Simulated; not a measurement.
The numbers below are computed, except where a source is named.
Species: Fl. Configuration: [Rn] 5f14 6d10 7s2 7p2 (a chosen configuration; the ground configuration is not known). Level of theory: scalar-relativistic Kohn-Sham, exchange-only LDA, spin-polarised, spherical densities, point nucleus; open shells are filled with parallel spins first (spin-orbit coupling, left out, can overturn this in heavy ions) (a radial shooting solver on a logarithmic mesh with Libxc functionals).

Unscreened Slater integrals over Kohn-Sham orbitals (eV). They are taken over the spin-up orbitals.

integral,value
"F0(7p,7p)",6.7250
"F2(7p,7p)",3.5452
"F0(7p,7s)",8.0677
"G1(7p,7s)",3.5028
"F0(7p,6d)",8.4537
"F2(7p,6d)",2.5878
"G1(7p,6d)",1.1750
"G3(7p,6d)",0.90262
"F0(7p,6p)",8.6902
"F2(7p,6p)",1.7241
"G0(7p,6p)",0.23461
"G2(7p,6p)",0.32497
"F0(7s,7s)",11.272
"F0(7s,6d)",12.764
"G2(7s,6d)",4.4191
"F0(7s,6p)",13.697
"G1(7s,6p)",1.6569
"F0(6d,6d)",15.766
"F2(6d,6d)",8.3621
"F4(6d,6d)",5.6106
"F0(6d,6p)",18.061
"F2(6d,6p)",8.9086
"G1(6d,6p)",10.031
"G3(6d,6p)",6.3359
"F0(6p,6p)",22.114
"F2(6p,6p)",12.120

Derived for the open shells (J is the average intra-shell exchange parameter used in DFT+U). 7p: J = F2/5 = 0.7090 eV.

The calculation behind this needed 0.53 s of wall time on one thread (processor not recorded).
